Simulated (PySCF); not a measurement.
## From computed data to an observable: refractive index and permittivity of the vapour

Ga(H)2(Me)(NH3) (CH8GaN), SMILES N.[GaH2][CH3] (of its parts, which are bonded in the computed structure), neutral, multiplicity 1.

Geometry optimised at B3LYP-D3(BJ)/def2-SVP. The structure was generated by enumeration; whether it is a known compound was not checked.

B3LYP/def2-TZVPD (PySCF) gives a mean static polarisability of 61.2 bohr³ and a dipole moment of 4.71 D. Take an ideal gas at 298.15 K and 1 bar, whether or not the substance is that volatile.

Problem. Work out n − 1 in the optical limit and the static ε − 1.

Solution. 
Polarisability volume α' = 61.2 × 0.148185 = 9.07 Å³. Number density N = p/kT = 2.43e-5 Å⁻³.
Dilute limit of Lorentz–Lorenz: n − 1 = 2π N α' = 0.0014.
Orientation term of Debye: μ²/(3kT) = 8.098 Å³ × μ²(D²) = 179.64 Å³.
ε − 1 = 4π N (α' + μ²/3kT) = 0.058. Orientation of the dipole supplies 95 % of the static response; it can't follow optical fields. Vibrational polarisation and dispersion are left out.
